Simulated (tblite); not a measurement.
Computed values, GFN2-xTB/tblite, gas phase, harmonic and unscaled. The method is semi-empirical: single wavenumbers can be off by several per cent or more. Modes of hydrogen on silicon can be 10 to 20 % off. One conformer each. Open shells enter through the occupations alone, without spin polarisation, and single modes of such species can be off by tens of per cent. Thermal functions are those of the rigid rotor and harmonic oscillator, without mixing of conformers.

Problem. Order these by their heat capacity Cp at 298.15 K, highest first (J/(mol K)).
A. `FC(CCP(C)[SiH3])(F)F`
B. `C#CC(=O)OC(F)(F)F`
C. `FC(F)[C+]1[CH]C=CO1` [radical]
D. `CCC1=CC=CC(Cl)=C1`
E. `CC(C)[C@@H]1C[C@H]2CC[C@H]21`
F. `CP(C)(=O)C1=CC=C(F)C=C1`
G. `CC1=NN(C(C)(C)C)C=P1`

Solution. A (194.8), F (192.9), G (187.7), E (159.4), D (144.4), B (130.6), C (113.0).

| SMILES | atoms | mass (u) | symmetry number | modes under 300 cm⁻¹ | ZPE (kJ/mol) | S translation (J/(mol K)) | S rotation | S vibration | S spin | S | Cp |
| --- | --- | --- | --- | --- | --- | --- | --- | --- | --- | --- | --- |
| CP([SiH3])CCC(F)(F)F | 19 | 174.02 | 1 | 10 | 341.9 | 173.2 | 129.3 | 175.2 | 0.0 | 477.7 | 194.8 |
| CP(C)(=O)c1ccc(F)cc1 | 21 | 172.05 | 1 | 8 | 413.8 | 173.1 | 128.5 | 146.9 | 0.0 | 448.5 | 192.9 |
| Cc1nn(C(C)(C)C)cp1 | 23 | 156.08 | 1 | 9 | 503.3 | 171.8 | 125.6 | 149.9 | 0.0 | 447.3 | 187.7 |
| CC(C)[C@@H]1C[C@H]2CC[C@H]21 | 25 | 124.13 | 1 | 7 | 599.0 | 169.0 | 121.3 | 103.5 | 0.0 | 393.7 | 159.4 |
| CCc1cccc(Cl)c1 | 18 | 140.04 | 1 | 6 | 377.9 | 170.5 | 124.6 | 95.8 | 0.0 | 390.8 | 144.4 |
| C#CC(=O)OC(F)(F)F | 10 | 137.99 | 1 | 5 | 118.1 | 170.3 | 120.8 | 95.6 | 0.0 | 386.8 | 130.6 |
| FC(F)[C+]1[CH]C=CO1 | 12 | 118.02 | 1 | 3 | 201.0 | 168.4 | 117.1 | 66.0 | 5.8 | 357.3 | 113.0 |

Entropies and Cp are for 298.15 K and 1 bar.

Timing: 4 of the runs behind this (GFN2-xTB harmonic vibrations; inputs of 10 to 23 atoms) took 0.37 to 0.93 s of wall time each, on one thread of various AMD EPYC, Arm Neoverse and Intel Xeon processors. The hosts were shared with other jobs, which can slow a run.
